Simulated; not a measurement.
Results at the PBE0-D4/def2-TZVP geometry: HOMO–LUMO gap (PBE/def2-TZVPP) 2.51 eV; HOMO energy (B3LYP/def2-TZVPP) -6.31 eV; LUMO energy (B3LYP/def2-TZVPP) -2.21 eV.

(1) Which molecule gave them?
A. `C1[SiH2][Te]1`
B. `C1[SiH2][SiH2][Te]1`
C. `B/C=C(/B)CF`
D. `COC([SiH3])=S`

Answers

(1) D. The others give `C1[SiH2][Te]1`: 3.24, -5.91, -1.29; `C1[SiH2][SiH2][Te]1`: 3.15, -5.98, -1.46; `B/C=C(/B)CF`: 3.59, -7.48, -2.28.

B3LYP here is the variant with VWN-RPA as its local correlation; programs differ in this.

Wall-clock times of runs on species here: PBE0-D4/def2-TZVP vibrational analysis (2 runs), 78 s to 2.5 min each. They ran on 2 to 4 threads of Arm Neoverse V2 (where recorded). Some shared hosts; development build.
